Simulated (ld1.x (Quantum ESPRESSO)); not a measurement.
Values are calculated unless marked as measured or tabulated.
# Pseudopotentials across the periodic table

Generated with ld1.x 7.5 (TM, RRKJ, ultrasoft, PAW), atompaw 4.2 or ONCVPSP 4.0.1. The cutoff is in Ry: for ld1.x and atompaw files where the sum of valence levels is converged to 10 mRy in a Bessel basis, for ONCV files where the hardest occupied wave has 1 mHa per electron of residual kinetic energy. The error is the largest all-electron minus pseudo excitation energy over each file’s own test configurations (ionisations up to +4, promotions, holes and added fractions of an electron), all of which were solved. The labels leave out finer settings (local radius, basis sizes, second energies), which also bear on the numbers. Spin-polarised tests are not counted. The rows are a selection from randomly drawn settings: files with unsolved tests, undetermined cutoffs or missed reference levels are left out.

A true bound ghost makes a file unfit for plane-wave use even where its test errors are small: the radial tests pick states by their node count and pass the ghost by.

```tsv
element	potential	cutoff (Ry)	largest error (meV)	bound ghosts
P	ultrasoft, revPBE, scalar-relativistic, rc 0.90/1.05 (sp), local smoothed, core correction yes, reference 2s2 2p6 3s2 3p3	160	-56	none
Rb	TM, PBE, scalar-relativistic, rc 4.20/4.05/4.05 (spd), local s, core correction yes, reference 5s1 5p0	6	-5.3	none
W	TM, PBE, fully relativistic, rc 2.74/3.58/2.74 (spd), local smoothed, core correction yes, reference 5d4 6s2 6p0	25	-231	none
Pt	TM, PBEsol, scalar-relativistic, rc 1.95/1.05/1.45 (spd), local s, core correction no, reference 5p6 5d9 6s1 6p0	140	-212	none
Bi	TM, LDA (PZ), scalar-relativistic, rc 1.60/1.95/1.40 (spd), local smoothed, core correction no, reference 5d10 6s2 6p3	60	-125	s, p
```

(1) Fill in the row for I: PAW, PBE, non-relativistic, rc 1.15/1.20/1.25/1.30 (spdf), local f, core correction yes, reference 4s2 4p6 4d10 5s1.75 5p5.25.

(2) Fill in the row for Np: TM semilocal, PBEsol, scalar-relativistic, rc 3.40/4.20/2.75/0.95 (spdf), local p, core correction no, reference 5f4 6d1 7s2 7p0.

(3) Fill in the row for Pd: PAW, BLYP, scalar-relativistic, rc 1.70/1.60/1.75/1.80 (spdf), local smoothed, core correction yes, reference 4s2 4p6 4d8 5s0 5p0.

## Answers

(1) cutoff 110 Ry, largest error +41 meV, bound ghosts: none.

(2) cutoff 200 Ry, largest error +409 meV, bound ghosts: none.

(3) cutoff 45 Ry, largest error -32 meV, bound ghosts: none.

Time and hardware: 8 timed runs behind this took 0.91 to 6.7 s of wall time each (median 3.1 s), on one thread (processor not recorded).
